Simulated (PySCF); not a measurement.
**Relativistic terms along the 14-electron series**

Hartree-Fock calculated with PySCF 2.14 for the closed shells 1s1/2, 2s1/2, 2p1/2, 2p3/2, 3s1/2, 3p1/2, each ion in its own even-tempered s, p basis with a Gaussian nucleus. DC is four-component Dirac-Coulomb; Gaunt and Breit enter at first order (for levels, after relaxing the spinors in their mean field); X2C-1e keeps the bare 1/r₁₂; QED is absent.

```tsv
ion	E(DC) (hartree)	X2C-1e − DC (hartree)	Gaunt (hartree)	Breit (hartree)
Tc(29+)	-3669.615	0.7405	2.634	2.397
Cd(34+)	-4664.251	1.044	3.770	3.429
I(39+)	-5789.531	1.424	5.208	4.734
Ce(44+)	-7050.807	1.893	6.990	6.354
Hf(58+)	-11364.989	3.813	14.24	12.95
Au(65+)	-14001.534	5.219	19.42	17.69
At(71+)	-16550.827	6.753	24.91	22.70
Cf(84+)	-23150.519	11.60	41.01	37.50
```

Question: Estimate the missing row, Tb(51+).

Answer: The calculation gives E(DC) (hartree) -9057.427; X2C-1e − DC (hartree) 2.726; Gaunt (hartree) 10.16; Breit (hartree) 9.233.

Question: With what power of Z does each term grow between Z = 48 and Z = 98?

Answer: X2C-1e − DC: 3.37; Gaunt: 3.34; Breit: 3.35. One-electron relativistic terms scale as Z⁴α² at low Z and faster as Zα grows; two-electron ones (picture change, Gaunt, Breit) as Z³α².

Run times: 9 timed runs behind this took 2.1 to 4 min of wall time each (median 2.6 min), on one thread of various AMD EPYC, Arm Neoverse and Intel Xeon processors. The hosts were shared with other jobs.
